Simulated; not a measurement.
`CC(=O)F` + `CS[SiH](O)F` → `CO[SiH](F)SC` + `O=CF`  (substitution at a C–C bond)

Computed with an electronic-structure code on PBE0-D4/def2-TZVP structures; ΔE is electronic, products minus reactants. CCSD(T)/CBS is the MP2 limit (def2-TZVPP, def2-QZVPP) plus CCSD(T) − MP2 in def2-TZVPP, frozen cores. This one scheme is used for every species. DFT in def2-TZVPP. B3LYP here is the variant with VWN-RPA as its local correlation; programs differ in this. One conformer a species, not always the lowest.

Problem. Is it downhill or uphill in electronic energy at CCSD(T)/CBS, and by how much? (Best estimate.)

Solution. Computed: Uphill: ΔE = +90.8 kJ/mol.

Problem. What do these levels give: PBE-D4, r2SCAN-D4, ωB97M-V, B2PLYP, r2SCAN, PBE0, B3LYP, SCS-MP2/def2-TZVPP, HF/def2-QZVPP, MP2/def2-QZVPP, MP2/CBS(def2), CCSD/CBS(def2)? (Best estimate.)

Solution. The calculation gave: PBE-D4 89.3, r2SCAN-D4 94.8, ωB97M-V 91.0, B2PLYP 88.6, r2SCAN 95.8, PBE0 94.6, B3LYP 88.1, SCS-MP2/def2-TZVPP 86.2, HF/def2-QZVPP 85.8, MP2/def2-QZVPP 93.2, MP2/CBS(def2) 94.6, CCSD/CBS(def2) 91.0 kJ/mol.

Largest T1 diagnostic among the species: 0.016.

The D4 term adds −4.0 kJ/mol with B3LYP and −2.5 kJ/mol with PBE0; it sums over pairs of atoms, weighted by their polarisabilities, and B3LYP, whose exchange is more repulsive, gets the larger term.

Wall-clock times of runs on species here: PBE0-D4/def2-TZVP relaxation (4 runs), 3.7 to 39 s each. They ran on 2 to 4 threads of various AMD EPYC, Arm Neoverse and Intel Xeon processors, plus one NVIDIA H100 GPU for one of the runs. Shared hosts and GPUs; development build.
